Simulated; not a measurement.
Isomers of C12H10IMoO2P (singlet), relaxed with PBE-D4/def2-SVP; total energies from the program at RPA@PBE/def2-TZVP.

| isomer | description | energy (Eh) |
| --- | --- | --- |
| A | trans-MoCpI(CO)2(phosphinine) (C₁₂H₁₀IMoO₂P) | -1320.12664 |
| B | cis-MoCpI(phosphinine)(CO)2 (C12H10IMoO2P) | -1320.12934 |

In the def2 sets I, Mo take a core potential; there is no spin–orbit coupling. Correlated methods freeze 23 core orbitals; core or outer-core shells of I, Mo are correlated, in sets that lack core-valence functions.

Problem. Work out the relative energies (1 Eh = 2625.5 kJ/mol) and the Boltzmann populations at 298 K from electronic energies alone (R = 8.314 J/mol/K).

Solution. ΔE: A 7.1, B 0.0 kJ/mol. RT = 2.48 kJ/mol. Factors exp(−ΔE/RT): A 0.0571, B 1; sum 1.057. Populations: A 5.4 %, B 94.6 %. Zero-point energy, vibrational entropy and symmetry numbers are left out and can shift these; an error of 4 kJ/mol changes a ratio by a factor of 5.0. Over the other density-functional and correlated levels in def2 sets, the gap between B and A ranges from 6 to 13 kJ/mol.

Of two timed runs behind this (inputs of 27 atoms), the shorter took 11 s of wall time and the longer 12 s, on one NVIDIA H100 GPU, with 2 threads of AMD EPYC 7R13. The hosts and some GPUs were shared with other jobs. The program was a development build.
